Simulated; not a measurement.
Reactions of AlFH$_{4}$SSi, SMILES `[F][AlH][S][SiH3]`.

Computed with an electronic-structure code on PBE0-D4/def2-TZVP structures; ΔE is electronic, products minus reactants. CBS: MP2 limit from def2 TZ/QZ plus the TZ coupled-cluster correction, frozen cores. This one scheme is used for every species, atoms too. DFT in def2-TZVPP. B3LYP here is the variant with VWN-RPA as its local correlation; programs differ in this. Open shells (•) are unrestricted, without spin–orbit coupling. Spin–orbit coupling would lower the free atoms: a little for Al, F, S, Si. One conformer a species, not always the lowest.

| reaction | CCSD(T)/CBS(def2) (kcal/mol) |
| --- | --- |
| `[F][AlH][S][SiH3]` + H₂S → `[SiH3][S][AlH][SH]` + H–F | 16.0 |
| `[F][AlH][S][SiH3]` + CH₃OH → `C[O][AlH][F]` + `[SiH3]S` | -4.0 |
| `[F][AlH][S][SiH3]` + `F[SiH2]P` → `F[SiH2]P[SiH3]` + `[F][AlH][SH]` | ? |
| `[F][AlH][S][SiH3]` → Al• + F• + 4 H• + S• + Si• | 611.5 |
| `[F][AlH][S][SiH3]` + `CC1N[SiH2]1` → `CC1[SiH2]N1[SiH3]` + `[F][AlH][SH]` | -1.7 |
| `[F][AlH][S][SiH3]` + silanol → `[F][AlH][O][SiH3]` + `[SiH3]S` | -10.3 |
| `[F][AlH][S][SiH3]` + CH₄ → `[CH3][AlH][S][SiH3]` + H–F | 44.5 |
| `[F][AlH][S][SiH3]` + CH₃OH → `C[O][AlH][S][SiH3]` + H–F | ? |
| `[F][AlH][S][SiH3]` → `F[SiH2][S][AlH2]` | 11.2 |
| `[F][AlH][S][SiH3]` → `[F][AlH][SH]` + `[SiH2]` | ? |

Question: Fill in the missing values. (Estimate.)

Answer: Computed: `[F][AlH][S][SiH3]` + `F[SiH2]P` → `F[SiH2]P[SiH3]` + `[F][AlH][SH]`: +7.7 kcal/mol; `[F][AlH][S][SiH3]` + CH₃OH → `C[O][AlH][S][SiH3]` + H–F: +11.7 kcal/mol; `[F][AlH][S][SiH3]` → `[F][AlH][SH]` + `[SiH2]`: +70.9 kcal/mol.

Largest T1 diagnostic: 0.018, for Al•.

Wall times of runs on species here (2 to 14 atoms): PBE0-D4/def2-TZVPP single point (19 runs), 0.15 to 6 s each on 2 to 4 threads; PBE0-D4/def2-TZVP vibrational analysis (16 runs), 0.9 s to 3.6 min each on 2 threads. They ran on various AMD EPYC, Arm Neoverse and Intel Xeon processors (where recorded). Some hosts were shared, so the times are rough. The program was a development build.
